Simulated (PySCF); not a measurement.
One ligand Y is varied and pulled off as a radical: Ta(F)4–Y. Gas-phase values, no solvent. One relaxed conformer stands for each flexible species; it need not be the lowest. Multiplicities are imposed; where one is given, others were not computed. Strings in code marks are SMILES.

The LUMO from two functionals at the same geometries (PBE-D3(BJ)/def2-SVP), both in PySCF: PBE-D3(BJ)/def2-TZVP and B3LYP-D3(BJ)/def2-TZVP. B3LYP has the VWN-RPA correlation part, as in Gaussian. 

| species | PBE-D3(BJ)/def2-TZVP (eV) | B3LYP-D3(BJ)/def2-TZVP (eV) |
|---|---|---|
| Y = OH | -3.29 | -2.79 |
| Y = CH3 ([Ta(F)4(CH3)]) | -3.39 | -2.83 |
| Y = OCH3 ([Ta(F)4(OCH3)]) | -2.68 | -2.17 |

Over these rows, drawn at random from the members with no instability flagged (it was tested for open shells, ions and some series alone), PBE minus B3LYP-D3(BJ): mean -0.52 eV, from -0.56 eV to -0.50 eV.
